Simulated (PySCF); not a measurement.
Compound: 2-ethylthiophene, C₆H₈S.
Bonds: C1–C2, C2–C3, C3–C4 (aromatic), C4–C5 (aromatic), C5–C6 (aromatic), C6–S7 (aromatic), C3–S7 (aromatic). Hydrogens: H8, H9, H10 on C1; H11, H12 on C2; H13 on C4; H14 on C5; H15 on C6.

NICS is the negative of the GIAO shielding at a point without a nucleus: at the ring centre (0) and 1 Å above and below it (1); zz is the component along the ring normal. Level: GIAO PBE0/pcSseg-1 (PySCF, non-relativistic, gas phase) on the PBE0-D3(BJ)/def2-SVP geometry, one conformer.

Ring bond lengths (Å), with Mayer bond orders in brackets: C3–C4 1.373 (1.57), C4–C5 1.424 (1.26), C5–C6 1.369 (1.59), C6–S7 1.719 (1.16), S7–C3 1.732 (1.16).

Q: What do the NICS probes read (ppm)?

A: 
| ring | type | NICS(0) | NICS(1), two faces | NICS(1)zz, two faces | rms pucker (Å) | centre to ring atoms, mean (Å) |
| --- | --- | --- | --- | --- | --- | --- |
| C3–C4–C5–C6–S7 | 5-membered ring with S; formal bonds all aromatic | -12.4 | -11.1 / -11.1 | -25.6 / -26.1 | 0.00 | 1.29 |

Q: What can be read from them?

A: 
- C3–C4–C5–C6–S7: mean NICS(1)zz -25.8 ppm, shielded, aromatic by this magnetic criterion (flat ring, no four-coordinate atom).

Q: And the bond-length index? Use HOMA with the parameters of Krygowski (1993).

A: 
- C3–C4–C5–C6–S7: HOMA 0.81; the largest term is that of C4–C5, α(R − Ropt)² = 0.34. The geometric and the magnetic index point the same way.

Q: Give the inner angles of the rings and the Hirshfeld charges of the ring atoms.

A: 
- C3–C4–C5–C6–S7: C3 110.2° (-0.021 e), C4 113.4° (-0.082 e), C5 112.4° (-0.078 e), C6 111.4° (-0.091 e), S7 92.5° (+0.096 e); sum 540.0° against 540° for a flat convex ring.

Q: How do the values depend on the level or the medium?

A: 
```csv
level,"NICS(0), C3–C4–C5–C6–S7","mean NICS(1)zz, C3–C4–C5–C6–S7"
"PBE0/pcSseg-1, gas",-12.4,-25.8
"wB97X-D/pcSseg-1, gas",-12.1,-25.5
```

The geometry is the same throughout.

Hardware: one thread of an Arm Neoverse V1, no GPU, shared host. Cost: 19 s wall. This is the whole shielding run at PBE0/pcSseg-1, SCF included.

The values belong to the conformer `[CH3:1][CH2:2][c:3]1[cH:4][cH:5][cH:6][s:7]1`: C1–C2–C3–C4 107°.
